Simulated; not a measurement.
The numbers below are computed, except where a source is named.
The thorium ion Th+, 89 electrons, occupied as [Rn] 6d1 7s2. Level of theory: Dirac Kohn-Sham, PBE, spin-unpolarised, spherical densities, point nucleus; open shells are shared between the two j in proportion to 2j + 1 (a radial shooting solver on a logarithmic mesh with Libxc functionals).

X-ray form factor f0, the Fourier transform of the density (f0(0) = 89):

sin(theta)/lambda (1/angstrom)  f0 (electrons)
0.05                                    87.452
0.1                                     83.709
0.15                                    79.290
0.2                                     74.959
0.25                                    70.865
0.3                                     67.023
0.4                                     60.152
0.5                                     54.284
0.6                                     49.181
0.8                                     40.796
1                                       34.410
1.25                                    28.271
1.5                                     23.460
2                                       17.171

Cost: the run behind this needed 0.24 s (wall time) on one thread (processor not recorded).
